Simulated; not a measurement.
Reactions of CH4AlBrOS, SMILES `C[O][Al]([SH])[Br]`.

Gas-phase electronic energies from the program, PBE0-D4/def2-TZVP geometries. CBS: MP2 limit from def2 TZ/QZ plus the TZ coupled-cluster correction, frozen cores. This one scheme is used for every species. Functionals use def2-TZVPP. Elements past krypton have def2 core potentials. For Br, Mo, Sn outer-core shells are correlated without core-valence functions, which leaves a few kJ/mol of doubt a bond. Scalar relativity is left out up to krypton. Each species was taken in one conformer, which may not be the lowest.

```tsv
reaction	B2PLYP (kJ/mol)	CCSD/CBS(def2) (kJ/mol)	PBE-D4 (kJ/mol)	PBE0-D4 (kJ/mol)
`C[O][Al]([SH])[Br]` + `CC[Si](N)(O)F` → `C[CH2][Al]([SH])[O]C` + `N[Si](O)(F)Br`	77	79	69	74
`C[O][Al]([SH])[Br]` + `CBCCO` → `O[CH2][Al]([SH])[Br]` + `CBCOC`	198	201	180	188
`C[O][Al]([SH])[Br]` + `BN(C)C` → `C[N](C)[Al]([SH])[Br]` + `BOC`	56	55	52	53
`C[O][Al]([SH])[Br]` + `[Cl][Sn][Br]` → `[SH][Al]([Br])[Br]` + `C[O][Sn][Cl]`	48	46	42	47
`C[O][Al]([SH])[Br]` + `C[SiH2]CF` → `C[O][AlH][SH]` + `FC[SiH2]CBr`	226	229	216	225
`C[O][Al]([SH])[Br]` + `CB([SiH3])Cl` → `[CH3][Al]([SH])[Br]` + `COB([SiH3])Cl`	-13	-10	-20	-16
`C[O][Al]([SH])[Br]` + `C[SiH2]Cl` → `C[O][AlH][Br]` + `C[SiH](S)Cl`	47	48	40	43
`C[O][Al]([SH])[Br]` + `C[N]=[Mo](=[O])([F])[Cl]` → `[SH][Al]([Cl])[Br]` + `C[N]=[Mo](=[O])([F])[O]C`	6	4	-5	-2
`C[O][Al]([SH])[Br]` + `[CH3][SnH]([OH])[SH]` → `C[O][Al]([SH])[SH]` + `[CH3][SnH]([OH])[Br]`	5	5	4	3
`C[O][Al]([SH])[Br]` + CH₄ → `[CH3][Al]([SH])[Br]` + CH₃OH	138	134	123	125
```

Question: Give the CCSD(T)/CBS values in the same order. (Best estimate.)

Answer: the program gave: 77, 199, 54, 42, 226, -13, 47, 3, 5, 132 kJ/mol.

Largest T1 diagnostic: 0.022, for `C[N]=[Mo](=[O])([F])[Cl]`.

Wall-clock times of runs on species here (3 to 15 atoms): PBE-D4/def2-TZVPP single point (30 runs), 0.3 to 15 s each on 2 to 8 threads, plus one NVIDIA H100 GPU for 4 of the runs; PBE0-D4/def2-TZVP vibrational analysis (23 runs), 1.7 s to 7.9 min each on 2 to 8 threads, plus one NVIDIA H100 GPU for one of the runs. They ran on various AMD EPYC, Arm Neoverse and Intel Xeon processors (where recorded). Some hosts and some GPUs were shared, and the program was a development build.
